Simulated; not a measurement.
A geometry relaxed with PBE0-D3(BJ)/def2-TZVP run with an electronic-structure code, charge 0, multiplicity 3:

```xyz
5

Al    -0.9381     0.0480     0.0046
Si     1.2407    -0.9766    -0.0140
Cl     2.8807     0.2762    -0.0069
H     -1.0394     1.6271     0.0291
H     -2.1439    -0.9746    -0.0127
```

Question: Write the SMILES and the bond lengths and angles.

Answer: `[AlH2][Si]Cl`
Bond lengths (Å): Al1–Si2 2.408, Al1–H4 1.583, Al1–H5 1.581, Si2–Cl3 2.064. Angles (°): Si2–Al1–H4 118.9, Si2–Al1–H5 114.5, H4–Al1–H5 126.6, Al1–Si2–Cl3 117.4.
